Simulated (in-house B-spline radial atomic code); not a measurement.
## The rutherfordium ion Rf³⁺: [Xe] 4f14 5d10 5f14 6s2 6p5 7s1 11g1 (an excited or competing configuration)

Method: Dirac-Hartree-Fock, average of configuration, Fermi nucleus of rms radius 5.95324 fm. Calculated with a B-spline radial code for spherical atoms.

Z_r = [3n² - l(l+1)]/(2<r>); Z_e = n√(-2ε); the last column is Slater's effective charge. Values are occupation-weighted means over j. An effective charge above Z reflects the relativistic contraction of the inner shells.

```csv
shell,electrons,ε (eV),<r> (bohr),Z_r,Z_e,Slater
1s,2,-158110,0.01124,133.40,107.80,103.70
2s,2,-31271,0.04624,129.76,95.88,99.85
2p,6,-25480,0.04466,111.95,86.55,99.85
3s,2,-8322.4,0.1213,111.28,74.20,92.75
3p,6,-6713.9,0.1273,98.20,66.64,92.75
3d,10,-5244.9,0.1188,88.37,58.90,82.85
4s,2,-2351.2,0.2612,91.90,52.58,76.25
4p,6,-1813.4,0.2837,81.07,46.18,76.25
4d,10,-1264.6,0.2963,70.88,38.56,64.85
4f,14,-772.68,0.2849,63.18,30.14,53.45
5s,2,-608.9,0.5299,70.77,33.45,46.35
5p,6,-430.29,0.598,61.04,28.12,46.35
5d,10,-238.17,0.6931,49.78,20.92,32.85
6s,2,-132.32,1.143,47.24,18.71,14.70
6p,5,-84.908,1.393,38.04,14.99,14.70
5f,14,-70.418,0.915,34.43,11.38,21.45
7s,1,-39.962,2.615,28.10,12.00,6.05
11g,1,-1.8108,42.54,4.03,4.01,-
```

The least bound orbital is 11g7/2 at -1.811 eV, and it is also the most diffuse (<r> = 42.55 bohr). The part-filled 6p shell lies below the filled 5f shell in orbital energy.

Spin-orbit splittings of the orbital energies (j = l + 1/2 above j = l - 1/2 when positive): 2p 7198 eV, 3p 1725 eV, 3d 318.3 eV, 4p 481.4 eV, 4d 83.74 eV, 4f 23.51 eV, 5p 127.4 eV, 5d 19.14 eV, 6p 23.7 eV, 5f 3.179 eV, 11g -0.0004066 eV.

For the 1s electron the small component carries 17.1 % of the norm, the zero-frequency Breit interaction raises the level by 793.9 eV, self-energy by 590.1 eV, and vacuum polarisation lowers it by 179.7 eV.

Cost: the calculation behind this took 7.6 s (wall time) on one thread (processor not recorded).
